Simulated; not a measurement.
All-electron atom: Ti4+ in [He] 2s2 2p4 3s2 3p6 4p2 (not the ground configuration). All-electron calculation, non-relativistic Kohn-Sham, r2SCAN, spin-unpolarised, spherical densities, point nucleus; meta-GGA in the generalised Kohn-Sham scheme. Program: a radial shooting solver on a logarithmic mesh with Libxc functionals.

Local quantities along the radius. ELF = 1/(1 + alpha^2) is the electron localisation function; alpha = (tau - tau_W)/tau_unif compares the Pauli kinetic energy density with that of the uniform gas.

```
   r/bohr * ELF (the largest magnitude, 1, reaches the edge; | marks zero)
 0.004343 |                                                      *
 0.004936 |                                                      *
  0.00561 |                                                      *
 0.006377 |                                                      *
 0.007247 |                                                      *
 0.008237 |                                                      *
 0.009362 |                                                      *
  0.01064 |                                                      *
  0.01209 |                                                      *
  0.01374 |                                                      *
  0.01562 |                                                      *
   0.0179 |                                                      *
  0.02034 |                                                      *
  0.02312 |                                                      *
  0.02628 |                                                      *
  0.02986 |                                                      *
  0.03394 |                                                      *
  0.03858 |                                                      *
  0.04384 |                                                     *
  0.04983 |                                                    *
  0.05664 |                                                  *
  0.06437 |                                              *
  0.07316 |                                      *
  0.08315 |                           *
   0.0945 |                 *
   0.1074 |            *
   0.1221 |           *
   0.1387 |               *
   0.1577 |                      *
   0.1792 |                               *
   0.2037 |                                      *
   0.2315 |                                          *
   0.2631 |                                           *
   0.2991 |                                         *
   0.3399 |                               *
   0.3863 |              *
   0.4391 |     *
    0.499 |    *
   0.5672 |            *
   0.6446 |                              *
   0.7326 |                                           *
   0.8327 |                                               *
   0.9464 |                                               *
    1.084 |                                           *
    1.232 |                               *
    1.401 |           *
    1.592 |   *
    1.809 |  *
    2.056 |        *
    2.337 |                  *
    2.656 |                      *
    3.019 |                    *
    3.431 |             *
      3.9 |     *
    4.432 | *
    5.037 *
    5.725 *
    6.507 *
```

On this mesh the ELF has minima near r = 0.12, 0.50, 1.8 bohr, which separate the shells, and maxima near 0.26 (0.81), 0.95 (0.87), 2.7 (0.42).

The run behind this took 5.7 s of wall time on one thread (processor not recorded).
